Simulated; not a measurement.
`c1sc(-c2sc(-c3sc(-c4sc(-c5sc(-c6sc(-c7scc8c7OCCO8)c7c6OCCO7)c6c5OCCO6)c5c4OCCO5)c4c3OCCO4)c3c2OCCO3)c2c1OCCO2`, relaxed as a singlet with RKS r2SCAN-D4/def2-SVP, starting from the GFN2-xTB geometry. Force threshold 0.03 eV/Å.

Single mean-field runs in def2-SVP are fitted with def2-universal-jkfit.

Start:

```xyz
93

C     1.665    8.417    7.515
S     1.118    7.865    5.979
C     2.704    7.288    5.548
C     2.986    6.645    4.303
S     1.795    5.672    3.487
C     2.931    5.169    2.268
C     2.547    4.251    1.248
S     1.201    3.162    1.458
C     1.530    2.349   -0.049
C     0.868    1.155   -0.479
S    -0.854    0.880   -0.409
C    -0.691   -0.703   -1.117
C    -1.793   -1.542   -1.416
S    -1.598   -3.164   -2.015
C    -3.327   -3.404   -2.114
C    -3.919   -4.680   -2.374
S    -3.306   -5.862   -3.498
C    -4.505   -7.034   -3.022
C    -4.517   -8.383   -3.498
S    -4.885   -9.691   -2.407
C    -4.651  -10.866   -3.641
C    -4.296  -10.290   -4.823
C    -4.226   -8.871   -4.747
O    -3.979   -8.093   -5.844
C    -4.225   -8.817   -7.032
C    -3.523  -10.175   -6.998
O    -4.052  -10.989   -5.970
C    -5.335   -6.509   -2.059
C    -5.008   -5.183   -1.696
O    -5.658   -4.502   -0.708
C    -6.471   -5.357    0.069
C    -7.265   -6.300   -0.834
O    -6.394   -7.181   -1.516
C    -3.996   -2.256   -1.741
C    -3.130   -1.218   -1.332
O    -3.561   -0.002   -0.892
C    -4.954    0.012   -0.657
C    -5.701   -0.718   -1.776
O    -5.348   -2.086   -1.822
C     0.635   -0.990   -1.359
C     1.511    0.059   -1.014
O     2.864   -0.040   -1.151
C     3.280   -1.377   -1.336
C     2.390   -2.108   -2.345
O     1.054   -2.177   -1.886
C     2.603    2.937   -0.683
C     3.170    4.011    0.042
O     4.207    4.750   -0.444
C     4.898    4.077   -1.473
C     3.907    3.522   -2.497
O     3.058    2.556   -1.911
C     4.166    5.739    2.503
C     4.189    6.594    3.633
O     5.292    7.318    3.984
C     6.475    6.770    3.444
C     6.297    6.454    1.959
O     5.290    5.481    1.772
C     3.587    7.521    6.578
C     2.995    8.183    7.690
O     3.708    8.520    8.808
C     5.103    8.405    8.605
C     5.440    7.101    7.882
O     4.882    7.090    6.585
H     0.985    8.864    8.209
H    -4.786  -11.907   -3.441
H    -3.845   -8.204   -7.845
H    -5.306   -8.972   -7.154
H    -2.447  -10.021   -6.838
H    -3.679  -10.721   -7.931
H    -5.844   -5.948    0.752
H    -7.137   -4.712    0.644
H    -7.948   -6.928   -0.259
H    -7.831   -5.697   -1.559
H    -5.242    1.063   -0.624
H    -5.177   -0.466    0.307
H    -5.460   -0.243   -2.738
H    -6.779   -0.684   -1.611
H     3.248   -1.916   -0.378
H     4.310   -1.326   -1.691
H     2.422   -1.580   -3.307
H     2.721   -3.140   -2.466
H     5.561    4.815   -1.926
H     5.493    3.255   -1.050
H     3.306    4.353   -2.894
H     4.424    3.023   -3.318
H     7.257    7.515    3.588
H     6.737    5.852    3.984
H     7.210    6.032    1.536
H     6.035    7.376    1.422
H     5.560    8.434    9.595
H     5.465    9.252    8.007
H     6.518    6.992    7.754
H     5.049    6.253    8.461
```

```json
{"step": "1", "energy (eV)": "-148423.3162", "largest force component (eV/Å)": "0.725", "SCF passes": "23"}
{"step": "2", "energy (eV)": "-148423.6339", "largest force component (eV/Å)": "0.291", "SCF passes": "22"}
{"step": "3", "energy (eV)": "-148423.7089", "largest force component (eV/Å)": "0.121", "SCF passes": "21"}
{"step": "4", "energy (eV)": "-148423.7380", "largest force component (eV/Å)": "0.138", "SCF passes": "21"}
{"step": "5", "energy (eV)": "-148423.7693", "largest force component (eV/Å)": "0.147", "SCF passes": "21"}
{"step": "6", "energy (eV)": "-148423.7970", "largest force component (eV/Å)": "0.157", "SCF passes": "21"}
{"step": "7", "energy (eV)": "-148423.8193", "largest force component (eV/Å)": "0.207", "SCF passes": "21"}
{"step": "8", "energy (eV)": "-148423.8413", "largest force component (eV/Å)": "0.252", "SCF passes": "21"}
{"step": "9", "energy (eV)": "-148423.8601", "largest force component (eV/Å)": "0.294", "SCF passes": "21"}
{"step": "10", "energy (eV)": "-148423.8752", "largest force component (eV/Å)": "0.334", "SCF passes": "21"}
{"step": "11", "energy (eV)": "-148423.8903", "largest force component (eV/Å)": "0.326", "SCF passes": "20"}
{"step": "13", "energy (eV)": "-148423.9208", "largest force component (eV/Å)": "0.221", "SCF passes": "20"}
{"step": "15", "energy (eV)": "-148423.9402", "largest force component (eV/Å)": "0.157", "SCF passes": "21"}
{"step": "17", "energy (eV)": "-148423.9530", "largest force component (eV/Å)": "0.044", "SCF passes": "21"}
{"step": "19", "energy (eV)": "-148423.9579", "largest force component (eV/Å)": "0.049", "SCF passes": "21"}
{"step": "21", "energy (eV)": "-148423.9606", "largest force component (eV/Å)": "0.031", "SCF passes": "21"}
{"step": "23", "energy (eV)": "-148423.9626", "largest force component (eV/Å)": "0.037", "SCF passes": "21"}
{"step": "25", "energy (eV)": "-148423.9641", "largest force component (eV/Å)": "0.055", "SCF passes": "21"}
{"step": "27", "energy (eV)": "-148423.9664", "largest force component (eV/Å)": "0.071", "SCF passes": "21"}
{"step": "29", "energy (eV)": "-148423.9680", "largest force component (eV/Å)": "0.081", "SCF passes": "21"}
{"step": "31", "energy (eV)": "-148423.9698", "largest force component (eV/Å)": "0.055", "SCF passes": "21"}
{"step": "33", "energy (eV)": "-148423.9708", "largest force component (eV/Å)": "0.039", "SCF passes": "21"}
{"step": "35", "energy (eV)": "-148423.9715", "largest force component (eV/Å)": "0.032", "SCF passes": "21"}
{"step": "37", "energy (eV)": "-148423.9722", "largest force component (eV/Å)": "0.032", "SCF passes": "22"}
{"step": "39", "energy (eV)": "-148423.9727", "largest force component (eV/Å)": "0.027", "SCF passes": "22"}
{"step": "41", "energy (eV)": "-148423.9731", "largest force component (eV/Å)": "0.017", "SCF passes": "21"}
```

Force components are those of the run's own axes.

End:

```xyz
93

C     1.002    9.255    6.073
S     0.904    8.453    4.549
C     2.414    7.607    4.796
C     2.934    6.684    3.822
S     1.895    5.581    2.950
C     3.235    4.851    2.092
C     3.033    3.805    1.130
S     1.843    2.548    1.382
C     2.196    1.776   -0.150
C     1.463    0.623   -0.582
S    -0.234    0.439   -0.180
C    -0.341   -1.124   -0.967
C    -1.543   -1.893   -0.998
S    -1.656   -3.459   -1.781
C    -3.351   -3.642   -1.367
C    -4.089   -4.797   -1.782
S    -3.745   -5.584   -3.312
C    -4.954   -6.825   -3.046
C    -5.215   -7.868   -3.992
S    -6.456   -9.083   -3.755
C    -6.115   -9.845   -5.269
C    -5.097   -9.203   -5.935
C    -4.587   -8.084   -5.213
O    -3.579   -7.300   -5.684
C    -3.370   -7.483   -7.082
C    -3.349   -8.960   -7.427
O    -4.609   -9.564   -7.153
C    -5.591   -6.599   -1.832
C    -5.104   -5.472   -1.116
O    -5.560   -5.146    0.122
C    -6.295   -6.206    0.722
C    -7.277   -6.808   -0.265
O    -6.579   -7.404   -1.356
C    -3.789   -2.538   -0.644
C    -2.772   -1.571   -0.430
O    -2.988   -0.411    0.246
C    -4.206   -0.439    0.986
C    -5.327   -0.998    0.130
O    -5.067   -2.352   -0.224
C     0.891   -1.446   -1.527
C     1.907   -0.478   -1.305
O     3.188   -0.663   -1.715
C     3.451   -2.017   -2.065
C     2.338   -2.576   -2.931
O     1.113   -2.605   -2.204
C     3.218    2.461   -0.797
C     3.688    3.598   -0.077
O     4.626    4.440   -0.581
C     5.337    3.862   -1.669
C     4.376    3.218   -2.648
O     3.676    2.142   -2.036
C     4.426    5.444    2.488
C     4.254    6.490    3.441
O     5.292    7.232    3.903
C     6.544    6.587    3.699
C     6.644    6.048    2.284
O     5.651    5.056    2.049
C     2.956    7.963    6.022
C     2.155    8.909    6.739
O     2.507    9.377    7.967
C     3.869    9.100    8.277
C     4.215    7.665    7.934
O     4.102    7.440    6.533
H     0.224    9.938    6.409
H    -6.669  -10.724   -5.595
H    -2.407   -7.009   -7.321
H    -4.173   -6.974   -7.649
H    -2.554   -9.466   -6.846
H    -3.155   -9.107   -8.500
H    -5.601   -6.990    1.082
H    -6.822   -5.774    1.585
H    -7.869   -7.607    0.204
H    -7.960   -6.024   -0.642
H    -4.415    0.597    1.287
H    -4.078   -1.061    1.892
H    -5.437   -0.384   -0.785
H    -6.279   -0.994    0.679
H     3.553   -2.630   -1.149
H     4.409   -2.021   -2.606
H     2.220   -1.953   -3.839
H     2.551   -3.612   -3.231
H     5.899    4.677   -2.147
H     6.051    3.106   -1.290
H     3.655    3.975   -3.014
H     4.914    2.794   -3.509
H     7.322    7.340    3.887
H     6.660    5.760    4.426
H     7.618    5.564    2.118
H     6.525    6.875    1.558
H     3.991    9.287    9.354
H     4.531    9.788    7.716
H     5.255    7.435    8.207
H     3.541    6.977    8.481
```

By distances, no bond broke or formed. The bond that changes most is C1–H64, from 1.07 to 1.09 Å (atoms count from 1).

The force fell under the threshold at step 38, but the optimiser went on. No frequencies were taken in this run, so the end may be a saddle point.

Hardware: 10 threads of AMD EPYC 7R13 on a shared host and a whole NVIDIA H100 80GB HBM3. Wall time 3.3 min, peak host memory 1.7 GiB.
